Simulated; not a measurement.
Polarisabilities and homonuclear dispersion coefficients (atomic units). Code: a radial shooting solver on a logarithmic mesh with Libxc functionals. Model: scalar-relativistic Kohn-Sham, LDA (Slater exchange, Perdew-Wang correlation), spin-polarised, spherical densities, finite nucleus; open shells are filled with parallel spins first (spin-orbit coupling, left out, can overturn this in heavy ions); Fermi nuclear charge, rms radius of each element as measured or else 0.836 A^(1/3) + 0.57 fm. Response by self-consistent Sternheimer equations with the Hartree and adiabatic LDA kernel, the relativistic mass of each level held fixed and spin-orbit coupling left out. For heavy and open-shell atoms this level of theory can miss by tens of per cent. "Uncoupled" leaves out the induced potential. Quadrupole and octupole values are given only where no p, d or f shell is open.

| species | configuration | alpha1 (bohr^3) | alpha1, uncoupled | alpha2 (bohr^5) | alpha3 (bohr^7) | C6 | C8 | recommended alpha1 |
|---|---|---|---|---|---|---|---|---|
| K+ | [Ar] | 5.743 | 8.879 | 18.18 | 122.9 | 24.69 | 432.7 | - |
| Cm+ | [Rn] 5f7 7s2 | 63.44 | 115.0 | - | - | 750.3 | - | - |
| Co | [Ar] 3d7 4s2 | 49.20 | 89.60 | - | - | 405.7 | - | 55 +/- 4 |
| Cl+ | [Ne] 3s2 3p4 | 8.840 | 13.97 | - | - | 41.90 | - | - |
| Te | [Kr] 4d10 5s2 5p4 | 40.70 | 64.17 | - | - | 447.5 | - | 38 +/- 4 |
| Sb | [Kr] 4d10 5s2 5p3 | 47.31 | 72.06 | - | - | 519.0 | - | 43 +/- 2 |
| Er | [Xe] 4f12 6s2 | 134.7 | 256.9 | - | - | 1885 | - | 150 +/- 10 |
| W2+ | [Xe] 4f14 5d4 | 13.64 | 19.77 | - | - | 82.96 | - | - |
| Br3+ | [Ar] 3d10 4s2 4p2 | 5.875 | 9.438 | - | - | 22.21 | - | - |

Recommended values: Schwerdtfeger and Nagle, table of static dipole polarisabilities (2023 update), measured or computed.

Run times: 9 timed runs behind this took 1.2 to 7.2 s of wall time each (median 3.6 s), on one thread (processor not recorded).
